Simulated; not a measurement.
## Counterpoise correction, worked out

The pair of Cl⁻ (SMILES [Cl-], atom 1) and C$_{2}$H$_{6}$O (SMILES COC, atoms 2–10), both closed shells, in one local arrangement (a lower one may exist), relaxed at PBE0-D4/def2-TZVPD:

Cl1  (-0.114, -0.039, -3.119)
C2  (1.084, 0.453, 0.333)
O3  (0.271, -0.504, 0.971)
C4  (-1.027, -0.508, 0.422)
H5  (1.052, 0.340, -0.760)
H6  (2.103, 0.312, 0.702)
H7  (0.757, 1.476, 0.583)
H8  (-0.998, -0.593, -0.672)
H9  (-1.562, -1.356, 0.858)
H10  (-1.565, 0.419, 0.682)
(Å)

Computed with an electronic-structure code (basis: def2-TZVPPD); correlated methods freeze the cores.

CCSD(T) total energies in eV:

| system | geometry | basis functions | energy |
| --- | --- | --- | --- |
| pair | pair | all | -16723.89432 |
| Cl⁻ | as in the pair | all (partner as ghosts) | -12511.64786 |
| C$_{2}$H$_{6}$O | as in the pair | all (partner as ghosts) | -4211.91489 |
| Cl⁻ | as in the pair | its own | -12511.60949 |
| C$_{2}$H$_{6}$O | as in the pair | its own | -4211.91082 |
| Cl⁻ | free (PBE0-D4 minimum) | its own | -12511.60949 |
| C$_{2}$H$_{6}$O | free (PBE0-D4 minimum) | its own | -4211.92015 |

(1) Work out the interaction energy with and without the counterpoise correction, the superposition error, and the binding energy from the relaxed fragments.

No T1 diagnostic of these runs exceeds 0.011.

Results:

(1) Without correction: -16723.89432 − (-12511.60949) − (-4211.91082) = -0.37401 eV.
With correction (each fragment in the whole basis): -16723.89432 − (-12511.64786) − (-4211.91489) = -0.33157 eV = -7.65 kcal/mol.
The superposition error is the difference, 0.04244 eV, 11 % of the uncorrected value: each fragment borrows its partner's functions.
Deformation from the free shapes: 0.00000 eV for Cl⁻ and 0.00933 eV for C$_{2}$H$_{6}$O.
Binding energy from relaxed fragments: -0.33157 + 0.00000 + 0.00933 = -0.32224 eV = -7.43 kcal/mol (electronic, without zero-point energy; negative means bound). For comparison, the corrected interaction energy by CCSD(T) at an estimated basis limit (MP2 extrapolated from triple and quadruple zeta, plus CCSD(T) − MP2 in triple zeta) is -0.362 eV; triple zeta with the correction binds less.

For scale, one of the runs: CCSD(T)/def2-TZVPPD, 267 basis functions, launched by `dft run in.yaml --threads 4 --pin off --events-out ev --progress --plain --max-ram 9574MiB`. Time: 3.7 min of wall clock on 4 CPU threads of an AMD EPYC 7R43; the host was shared. Peak host memory: 6.8 GiB.
